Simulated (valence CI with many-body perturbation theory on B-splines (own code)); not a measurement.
Fm95+: key properties

Method: relativistic CI+MBPT: three valence electrons over a frozen Dirac-Fock core [He], a basis of 11 s, 11 p, 10 d, 8 f, 5 g, 2 h functions for each j, with the one-electron correlation potential Σ1, the two-electron term Σ2, the three-electron term Σ3, Breit, model QED; selected CI, second order for the rest, scaled by the run's own slope (own B-spline code, finite nucleus).

No measured spectrum was set against this ion. As an estimate, large intervals hold to a few tenths of a per cent, small ones and those within an open d or f shell to about a per cent.

Levels are named by their leading jj configuration (3d3/2^4 stands for four electrons in 3d with j = 3/2), which in mixed levels can hold well under half, so a name can repeat and another be missing.

Rates and lifetimes use the calculated energies. Strong lines usually hold to 10 to 20 %, long lifetimes can be off by a factor of two.

**Question.** What is the ground level?

**Answer.** (2s^2 2p1/2) J=1/2, composition 100 % 2s²2p ²P°, g = 0.561.

**Question.** Name the longest-lived excited levels whose lifetime is computed, and their main decay.

**Answer.** (2s 2p1/2 2p3/2) J=5/2 at 6585 eV lives 21.3 ps, mostly by E2 to (2s 2p1/2^2) J=1/2.

**Question.** Where does the other parity begin?

**Answer.** At (2s 2p1/2^2) J=1/2, 471 eV.

**Question.** What is the ionisation energy?

**Answer.** 39101 eV; NIST lists 39100 ± 400 eV (theoretical).

**Question.** How well does LS coupling describe the low levels?

**Answer.** Among the lowest 20 levels the leading LS term, summed over configurations, holds 76 % on average. For single configurations the figures are 75 % in LS and 100 % in jj coupling. Terms mix most in the J = 1/2 level at 471 eV, where the leading one holds 46 %.

**Question.** Among levels below 35191 eV, which E1 lines absorb most strongly from the ground level?

**Answer.** to (2s^2 3d3/2) J=3/2 at 0.05058 nm, f = 0.455; to (2s 2p1/2 2p3/2) J=3/2 at 0.1849 nm, f = 0.313; to (2s 2p1/2 3p1/2) J=3/2 at 0.05411 nm, f = 0.185.

The calculation behind this needed 73 s on one thread of Arm Neoverse V2. The host was shared, so the time is rough.
